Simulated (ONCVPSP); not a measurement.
Cutoff test, In (Z = 49), ONCV

- Element: In
- Generator: ONCVPSP 4.0.1
- Type: optimised norm-conserving Vanderbilt (ONCV)
- Functional: Wu-Cohen
- Relativity: scalar-relativistic
- Frozen core: [Kr] 4d10
- Valence charge: 3
- Reference configuration: 5s2 5p1
- Partial waves: 5s: rc 1.95 bohr, ncon 4, nbas 7, qcut 3 1/bohr, 2 projectors, debl 3 Ha; 5p: rc 2.50 bohr, ncon 3, nbas 6, qcut 3.1 1/bohr, 2 projectors, debl 3.4 Ha; d scattering state at 0.33 Ha: rc 2.40 bohr, ncon 3, nbas 8, qcut 4 1/bohr, 2 projectors, debl 1.6 Ha
- Local potential: polynomial inside 1.20 bohr (lpopt 5, dvloc0 6 Ha)
- Core correction: none

Problem. For each optimised wave give the share of its norm inside rc, the residual kinetic energy above qcut (Ha) and the cutoffs (Ha) for errors of 10, 1, 0.1 and 0.01 mHa per electron.

Solution.

```tsv
wave	norm inside rc	residual KE	10 mHa	1 mHa	0.1 mHa	0.01 mHa
5s	0.258	2.9e-03	3.5	6.0	19.0	24.7
s projector 2	0.117	1.5e-01	10.7	36.3	46.4	62.2
5p	0.230	2.3e-04	0.9	3.4	8.2	18.2
p projector 2	0.137	7.9e-02	10.4	22.9	33.6	60.6
d projector 1	0.123	1.5e-03	5.0	10.7	49.3	not reached
d projector 2	0.327	1.5e-01	39.4	73.2	not reached	not reached
```

The occupied waves need 6.0 Ha and 19 Ha for 1 and 0.1 mHa. The cutoffs count occupied waves only; projector 2 of the d channel, the hardest unoccupied one, needs 73 Ha at the loose tolerance. Note: no bound ghost flagged; GHOST(+) flagged for d at 3.4 eV, s at 15.6 eV, p at 101.5 eV.

Time and hardware: the ONCVPSP run behind this needed 3.8 s on one thread (processor not recorded). The command was `oncvpsp.x < In.dat > In.out`.
